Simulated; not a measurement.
Two structures of C2H6BF, singlet, reached by relaxing down either side of one saddle point (PBE0-D4/def2-TZVP). Energies are electronic, without zero-point energy. Program: an electronic-structure code. Basis: def2-TZVPP and def2-QZVPP. Cores are frozen in the correlated methods. Extrapolation: Hartree–Fock as exp(−7.88 √X), correlation as X^−2.97. First:

```csv
atom,x (Å),y (Å),z (Å)
B1,0.5277,0.1147,-0.1301
F2,1.7979,0.3910,-0.4444
C3,-0.5276,0.1665,-1.2815
H4,-0.0924,-0.0150,-2.2663
C5,0.2126,-0.2353,1.3598
H6,-1.3670,-0.5130,-1.1195
H7,-0.9526,1.1791,-1.3024
H8,0.2602,-1.3275,1.4661
H9,-0.7969,0.0551,1.6588
H10,0.9379,0.1843,2.0596
```

Second:

```xyz
10
angstrom
B -0.4852 0.0744 0.2013
F 1.8953 -0.1625 -1.7337
C -0.8850 0.4585 -1.0685
H 1.0004 0.0324 -1.4891
C 0.0473 -0.3455 1.5580
H -1.3513 -0.2345 -1.7628
H -0.8757 1.4957 -1.3905
H 0.6113 -1.2795 1.4717
H -0.7230 -0.4526 2.3233
H 0.7659 0.4137 1.8902
```

**Question.** Which bonds change from the first to the second?

**Answer.** C₂H₆BF ([CH3][B]([CH3])[F]) → C₂H₅B ([CH2][B][CH3]) + HF; bonds formed: F2–H4; bonds broken: B1–F2, C3–H4.

**Question.** Give the saddle point's structure and its height above each. (Judge from chemistry; the value comes from the calculation.)

**Answer.** Computed: 85.80 kcal/mol above the first and 12.92 kcal/mol above the second (CCSD(T) at an estimated basis limit (MP2 extrapolated from triple and quadruple zeta, plus CCSD(T) − MP2 in triple zeta)).
```
10
angstrom
B -0.0225 0.1450 -0.0272
F 1.5472 0.1949 -0.8721
C -0.8281 0.4156 -1.1708
H 0.7130 -0.0908 -1.4557
C 0.2101 -0.3771 1.3974
H -1.8580 0.0764 -1.2095
H -0.5640 1.1153 -1.9595
H 0.7793 -1.3089 1.4179
H -0.7464 -0.5343 1.9013
H 0.7691 0.3639 1.9783
```

T1 diagnostic: at most 0.014.

Labels in which every atom is bracketed show which atoms are joined, not bond orders.

For scale, one of the runs: CCSD(T)/def2-TZVPP, 208 basis functions, launched by `dft run in.yaml --threads 4 --pin off --events-out ev --progress --plain --max-ram 9574MiB`. The run took 24 s on 4 CPU threads of an Intel Xeon Platinum 8375C (shared host), with 3 GiB of host memory at its peak.
